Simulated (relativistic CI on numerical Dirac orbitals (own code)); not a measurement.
## Slater and spin-orbit integrals, Sg33+

These numbers are calculated, not measured: Dirac-Coulomb-Breit CI, KLI orbitals optimised for each configuration, model QED (radiative potential, 1s self-energy scaled to tabulated hydrogen-like ionisation energies), unscaled Slater integrals (own radial code, finite nucleus).

Slater integrals F^k, G^k are unscaled and averaged over j, outside the closed core [Kr] 4d10 4f14; ζ comes from projecting the Hamiltonian with its Breit term on Σ l·s of the shell.

- 5s2 5p6 5d5: F^2(5d,5d) = 178090, F^4(5d,5d) = 123430, ζ(5d) = 89085 cm⁻¹; <r>(5d) = 0.5825, <r^2>(5d) = 0.3817 (bohr units).
- 5s2 5p6 5d4 5f: F^2(5d,5d) = 178100, F^4(5d,5d) = 123430, ζ(5d) = 89289, F^2(5d,5f) = 169810, F^4(5d,5f) = 116440, G^1(5d,5f) = 209570, G^3(5d,5f) = 135350, G^5(5d,5f) = 99337, ζ(5f) = 15736 cm⁻¹; <r>(5d) = 0.5824, <r^2>(5d) = 0.3815, <r>(5f) = 0.6189, <r^2>(5f) = 0.4342 (bohr units).
- 5s2 5p5 5d6: ζ(5p) = 898630, F^2(5d,5d) = 178160, F^4(5d,5d) = 123480, F^2(5p,5d) = 183530, G^1(5p,5d) = 225730, G^3(5p,5d) = 144560, ζ(5d) = 89414 cm⁻¹; <r>(5p) = 0.5342, <r^2>(5p) = 0.3202, <r>(5d) = 0.5822, <r^2>(5d) = 0.3812 (bohr units).

**Question.** Give the Racah parameters of the d shell in 5s2 5p6 5d5.

**Answer.** B = F²/49 − 5F⁴/441 = 2235 cm⁻¹ and C = 35F⁴/441 = 9796 cm⁻¹.

Averages of the first 10 configurations, taken without configuration mixing, which lowers the lowest level and can move excited configurations by several eV; other configurations of the list can lie among them:

| Configuration | Parity | States | Average energy above the lowest level (eV) |
| --- | --- | --- | --- |
| 5s2 5p6 5d5 | even | 252 | 57.1 |
| 5s2 5p6 5d4 5f | odd | 2940 | 256.5 |
| 5s2 5p5 5d6 | odd | 1260 | 283.1 |
| 5s2 5p6 5d3 5f 6s | odd | 3360 | 490.3 |
| 5s2 5p6 5d4 6p | odd | 1260 | 382.6 |
| 5s2 5p6 5d3 6s 6p | odd | 1440 | 616.7 |
| 5s2 5p6 5d3 6s2 | even | 120 | 526.2 |
| 5s2 5p6 5d2 5f 6s2 | odd | 630 | 728.1 |
| 5s2 5p6 5d2 6s2 6p | odd | 270 | 854.9 |
| 5p6 5d7 | even | 120 | 945.1 |

Time and hardware: the run behind this took 2.1 s (wall time) on one thread of Arm Neoverse N1. The host was shared with other jobs, which can slow a run.
